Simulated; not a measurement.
Rf2+, configuration [Rn] 5f14 7s2. Method: scalar-relativistic Kohn-Sham, r2SCAN, spin-unpolarised, spherical densities, finite nucleus; meta-GGA in the generalised Kohn-Sham scheme; Fermi nuclear charge, rms radius 5.95 fm (estimated from 0.836 A^(1/3) + 0.57 fm); hard spherical wall at 2.5 bohr; computed with a radial shooting solver on a logarithmic mesh with Libxc functionals.

Unscreened Slater integrals over Kohn-Sham orbitals (cm^-1). Empty in this configuration: 6d.

\begin{tabular}{lr}
integral & value \\ \hline
F0(7s,7s) & 124610 \\
F0(7s,5f) & 148870 \\
G3(7s,5f) & 18137 \\
F0(7s,6p) & 132770 \\
G1(7s,6p) & 22842 \\
F0(7s,6s) & 140280 \\
G0(7s,6s) & 13206 \\
F0(7s,6d) & 126780 \\
G2(7s,6d) & 37707 \\
F0(5f,5f) & 214360 \\
F2(5f,5f) & 107690 \\
F4(5f,5f) & 70754 \\
F6(5f,5f) & 52114 \\
F0(5f,6p) & 166470 \\
F2(5f,6p) & 72856 \\
G2(5f,6p) & 43088 \\
G4(5f,6p) & 33019 \\
F0(5f,6s) & 187350 \\
G3(5f,6s) & 55528 \\
F0(5f,6d) & 151210 \\
F2(5f,6d) & 59003 \\
F4(5f,6d) & 33424 \\
G1(5f,6d) & 28121 \\
G3(5f,6d) & 24670 \\
G5(5f,6d) & 19757 \\
F0(6p,6p) & 147270 \\
F2(6p,6p) & 83782 \\
F0(6p,6s) & 157490 \\
G1(6p,6s) & 99161 \\
F0(6p,6d) & 137880 \\
F2(6p,6d) & 77100 \\
G1(6p,6d) & 89670 \\
G3(6p,6d) & 59509 \\
F0(6s,6s) & 172680 \\
F0(6s,6d) & 144760 \\
G2(6s,6d) & 51105 \\
F0(6d,6d) & 131320 \\
F2(6d,6d) & 76937 \\
F4(6d,6d) & 55161 \\
\end{tabular}

Run time: the calculation behind this took 0.21 s (wall time) on one thread (processor not recorded).
